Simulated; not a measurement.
Mn(C5H4F)2 (C₁₀H₈F₂Mn), 21 atoms. Hardware: 8 threads of Arm Neoverse N1 on a shared host.

The 6-31G sets use Cartesian d functions. Correlated methods freeze 17 core orbitals; core or outer-core shells of Mn are correlated, in sets that lack core-valence functions.

Problem. How many basis functions does each of these runs have, and roughly what does it cost? r2SCAN-D4/def2-TZVP, charge 0 sextet, energy, from earlier orbitals; PBE0-D4/def2-SVP, charge 0 sextet, energy, from earlier orbitals; PBE-D4/def2-TZVP, charge 0 quartet, energy, from earlier orbitals; MP2/def2-TZVP, charge 0 doublet, energy, from earlier orbitals; HF/STO-3G, charge 0 doublet, energy, from earlier orbitals; PBE-D4/def2-SVP, charge 0 sextet, energy, from earlier orbitals; PBE-D4/def2-TZVP, charge -1 quintet at the geometry of the charge 0 sextet, energy, from earlier orbitals; PBE0-D4/def2-TZVP, charge 0 quartet, energy, from earlier orbitals; r2SCAN-D4/def2-TZVP, charge -1 quintet at the geometry of the charge 0 sextet, energy, from earlier orbitals; r2SCAN-D4/def2-SVP, charge 0 sextet, relaxation, 19 steps; PBE0-D4/def2-TZVP, charge 0 doublet, energy, from earlier orbitals; B3LYP-D4/6-31G, charge 0 sextet, energy, from earlier orbitals.

Solution. Other jobs shared the machine, so times can vary by a factor of up to 3.

```tsv
run	functions	fitting or Cholesky vectors	wall time	peak host memory (GiB)
HF/STO-3G, charge 0 doublet, energy, from earlier orbitals	86	1232	7 s	0.6
B3LYP-D4/6-31G, charge 0 sextet, energy, from earlier orbitals	153	1950	9 s	0.87
PBE-D4/def2-SVP, charge 0 sextet, energy, from earlier orbitals	239	2767	9.5 s	0.59
PBE0-D4/def2-SVP, charge 0 sextet, energy, from earlier orbitals	239	2482	14 s	1.3
PBE-D4/def2-TZVP, charge 0 quartet, energy, from earlier orbitals	465	2906	23 s	1.6
PBE-D4/def2-TZVP, charge -1 quintet at the geometry of the charge 0 sextet, energy, from earlier orbitals	465	2906	27 s	1.6
r2SCAN-D4/def2-TZVP, charge 0 sextet, energy, from earlier orbitals	465	2906	45 s	1.7
r2SCAN-D4/def2-TZVP, charge -1 quintet at the geometry of the charge 0 sextet, energy, from earlier orbitals	465	2906	52 s	1.8
PBE0-D4/def2-TZVP, charge 0 quartet, energy, from earlier orbitals	465	2974	2.5 min	6.1
PBE0-D4/def2-TZVP, charge 0 doublet, energy, from earlier orbitals	465	2974	2.6 min	6.1
r2SCAN-D4/def2-SVP, charge 0 sextet, relaxation, 19 steps	239	2767	3.6 min	0.59
MP2/def2-TZVP, charge 0 doublet, energy, from earlier orbitals	465	3246	11 min	4.8
```
